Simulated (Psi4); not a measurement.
Psi4 was given this input:
```
memory 2 GB

molecule {
-1 1
Cl    0.00000000    0.00000000    0.00000000
}

set {
  basis 6-31g
}

energy('m06-2x')
print_variables()
```

Task: What does this run give for the number of basis functions, total energy?

Result: 
The number of basis functions is 13 and the total energy comes out as -460.2142 Eh.

A gas-phase anion may not be bound at this level; its values then depend on the basis.
